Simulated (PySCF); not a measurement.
Structure problem from calculated spectra and properties.

Formula: C8H8O.

| Property | Result |
| --- | --- |
| Rotational structure | rotational constants A, B, C: 2.427, 1.223, 0.877 GHz [GFN2-xTB] |
| UV, first state | lowest singlet excitation: 4.70 eV (264 nm, f = 0.419) [TDDFT PBE0/def2-SVPD] |
| Dipole | 0.83 D [PBE0/def2-SVPD] |
| 1H NMR | chemical shifts (computed TMS as zero) by class: 5.42 (1 H), 4.91 (2 H), 2.86 (1 H), 2.50 (1 H), 1.47 (3 H) ppm [GIAO PBE0/pcSseg-1] |
| NMR, other nuclei | isotropic shieldings of nuclei other than C and H, by class: 165 (1 O) ppm [GIAO PBE0/pcSseg-1] |
| 13C NMR | chemical shifts (computed TMS as zero) by class: 154.0 (1 C), 94.0 (1 C), 91.7 (1 C), 86.5 (1 C), 85.8 (1 C), 85.2 (1 C), 66.6 (1 C), 19.0 (1 C) ppm [GIAO PBE0/pcSseg-1] |
| Triplet | lowest triplet excitation (Tamm–Dancoff): 2.81 eV [TDA PBE0/def2-SVPD] |
| Polarisability | 104.7 au [PBE0/def2-SVPD] |

Gas-phase values; electronic properties from PySCF, density fitting. Levels stand in brackets. One conformer (not necessarily the lowest) at the GFN2-xTB geometry, without solvent, vibrations or thermal averaging. NMR values are class means; diastereotopic atoms form classes of their own.

Task: Propose a structure and show how it fits.

Result: Numbering: `[CH:1]#[C:2]/[CH:3]=[C:4](/[C:5]#[CH:6])[O:7][CH2:8][CH3:9]`. Its formula, C8H8O, gives 5 degrees of unsaturation: 0 rings and 5 π bonds in the structure found. 8 carbons fall into 8 classes; from least to most shielded: vinylic carbon bearing oxygen [C4] (154.0 ppm), alkene CH carbon [C3] (94.0 ppm), terminal alkyne carbon [C1] (91.7 ppm), alkyne carbon [C5] (86.5 ppm), terminal alkyne carbon [C6] (85.8 ppm), alkyne carbon [C2] (85.2 ppm), sp3 carbon bound to oxygen [C8] (66.6 ppm), methyl carbon [C9] (19.0 ppm). Hydrogen classes from least to most shielded: 1 H on an alkene CH carbon, C3 (5.42 ppm), 2 H on an sp3 carbon bound to oxygen, C8 (4.91 ppm, a mean of values up to 1.5 ppm apart in this geometry), 1 H on a terminal alkyne carbon, C1 (2.86 ppm), 1 H on a terminal alkyne carbon, C6 (2.50 ppm), 3 H on a methyl carbon, C9 (1.47 ppm, a mean of values up to 1.3 ppm apart in this geometry). The other shieldings belong to: 165 ppm, ether oxygen [O7]. S1 is mainly HOMO→LUMO (weight 0.93); the largest Löwdin shares of the orbital it empties are 0.21 on the alkene CH carbon, 0.19 on a terminal alkyne carbon, 0.14 on the vinylic carbon bearing oxygen and 0.13 on an alkyne carbon, of the orbital it fills 0.19 on the vinylic carbon bearing oxygen, 0.16 on the alkene CH carbon, 0.15 on a terminal alkyne carbon and 0.13 on a terminal alkyne carbon. The optimised geometry has point group C1 and is an asymmetric top. Structure: `C#C/C=C(/C#C)OCC`. Computed isomers that give other values at the same levels: `CC#Cc1c(CC)c1=O` (13C chemical shifts (computed TMS as zero) by class: 171.3 (1 C), 162.0 (1 C), 152.0 (1 C), 127.7 (1 C), 70.5 (1 C), 25.5 (1 C), 13.8 (1 C), 7.3 (1 C) ppm); `COC1c2ccccc21` (13C chemical shifts (computed TMS as zero) by class: 139.8 (2 C), 135.6 (2 C), 120.4 (2 C), 67.5 (1 C), 58.5 (1 C) ppm); `C=Cc1ccc(O)cc1` (13C chemical shifts (computed TMS as zero) by class: 163.7 (1 C), 144.0 (1 C), 133.8 (1 C), 133.6 (2 C), 118.9 (2 C), 114.8 (1 C) ppm). The assignments are read from this structure; whether some other isomer fits the data as well wasn't checked.

Shape of the structure used: `[CH:1]#[C:2]/[CH:3]=[C:4](/[C:5]#[CH:6])[O:7][CH2:8][CH3:9]`: C3–C4–O7–C8 6°, C4–O7–C8–C9 79°.

Wall time of the runs with 17 atoms in the input: PBE0/pcSseg-1 NMR shielding (4 runs), 29 to 50 s each; TDDFT PBE0/def2-SVPD, 52 s. They ran on one thread of Arm Neoverse V2 (where recorded). Each time covers all that its run computed. Some hosts were shared with other jobs, which can slow a run.
